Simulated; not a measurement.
The radium ion Ra50+, configuration [Kr] 4d2 (the NIST ground configuration). All-electron calculation, Dirac Kohn-Sham, PBE, spin-unpolarised, spherical densities, finite nucleus; open shells fill j = l - 1/2 first; Fermi nuclear charge, rms radius 5.7211 fm. Program: a radial shooting solver on a logarithmic mesh with Libxc functionals.

Spin-orbit splittings of the eigenvalues, e(l+1/2) - e(l-1/2), with zeta = 2 splitting/(2l+1) and mean radii in bohr:

shell  occ.  splitting (eV)  zeta (eV)  <r> j=l-1/2  <r> j=l+1/2
2p        6            3078       2052      0.04918      0.05884
3p        6           721.6      481.0       0.1461       0.1627
3d       10           151.1      60.43       0.1404       0.1454
4p        6           235.7      157.1       0.3089       0.3334
4d        2           49.26      19.70       0.3202       0.3269
5p        0           103.2      68.78       0.5366       0.5684

Time and hardware: the calculation behind this needed 0.15 s on one thread (processor not recorded).
